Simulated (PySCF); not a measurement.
**Polarisability and C₆ of At²⁺ (astatine, charge +2)**

[Xe] 4f14 5d10 6s2 6p3, high-spin 4S determinant. All numbers are calculated (PySCF 2.14, a scalar-relativistic core potential, in def2-QZVPPD with the def2 core potential (60 electrons)). Coupled (time-dependent) response in atomic units; α is the mean over directions.

| method | mean α (bohr³) | C₆ (like pair) | S(−4) |
| --- | --- | --- | --- |
| UHF | 15.86 | 131.9 | 42.51 |
| PBE | 15.98 | 132.2 | 45.18 |
| PBE0 | 15.81 | 130.8 | 43.33 |

S(−4) is the Cauchy moment in α(ω) = α(0) + S(−4) ω² + …

α(iu) at PBE:

```json
{"u (hartree)": "0", "α(iu) (bohr³)": "15.98"}
{"u (hartree)": "0.0500", "α(iu) (bohr³)": "15.87"}
{"u (hartree)": "0.100", "α(iu) (bohr³)": "15.54"}
{"u (hartree)": "0.200", "α(iu) (bohr³)": "14.39"}
{"u (hartree)": "0.300", "α(iu) (bohr³)": "12.87"}
{"u (hartree)": "0.500", "α(iu) (bohr³)": "9.833"}
{"u (hartree)": "0.750", "α(iu) (bohr³)": "7.048"}
{"u (hartree)": "1.00", "α(iu) (bohr³)": "5.286"}
{"u (hartree)": "1.50", "α(iu) (bohr³)": "3.376"}
{"u (hartree)": "2.00", "α(iu) (bohr³)": "2.404"}
{"u (hartree)": "3.00", "α(iu) (bohr³)": "1.431"}
{"u (hartree)": "5.00", "α(iu) (bohr³)": "0.6755"}
```

A single London oscillator, α(iu) = α/(1 + u²/ω²), gives C₆ = (3/4) ω α². Matching the computed C₆ needs ω = 4 × 132.2 / (3 × 15.98²) = 0.690 hartree.

For an ion, C₆ is the dispersion term alone; charge-induced terms of lower order in 1/R come first.

Energies and moments cover only the electrons outside the core potential. Spin-orbit coupling, which splits the p, d and f shells strongly at this Z, is absent. Spin-orbit coupling is strong in this species (close to jj coupling), so the high-spin LS determinant is a model state, not a physical level.
